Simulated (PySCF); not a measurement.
Species: Au(NCMe)(SiH3), C₂H₆AuNSi (singlet state).
Bonds: Au1–N2, Au1–Si8, N2–C3, C3–C4. Hydrogens: H5, H6, H7 on C4; H9, H10, H11 on Si8.

Computed with PBE0-D3(BJ)/def2-SVP geometry optimisation, gas phase, def2 core potentials past Kr in PySCF.

(1) How far are the bound atoms from Au1?

(2) What is the shape at Au1?

(3) What are the other bond lengths?

(4) Give some angles away from the centre.

(5) What are the rotational constants (commonest isotopes, rigid rotor)?

Results:

(1) 2 atoms: N2 2.165 Å, Si8 2.327 Å. The nearest atom not counted as bound is H11, at 3.22 Å (others tie with it).

(2) Linear: angle 179.8°.

(3) N2–C3 1.153 Å; C3–C4 1.448 Å; C4–H5, C4–H6, C4–H7 1.099 Å; Si8–H9, Si8–H10, Si8–H11 1.502 Å.

(4) Au1–N2–C3 179.7°, N2–C3–C4 179.8°.

(5) A = 55903, B = 707.9, C = 707.9 MHz: a prolate symmetric top.

Point group: C3 (every atom within 0.08 Å of its image). Charge 0, singlet. PBE0-D3(BJ)/def2-SVP frequencies: not computed here.

Run time: the PBE0-D3(BJ)/def2-SVP geometry optimisation behind this (11 atoms in its input) needed 88 s of wall time on one thread of Arm Neoverse V1, with a peak memory of 0.51 GiB. The host was shared with other jobs.
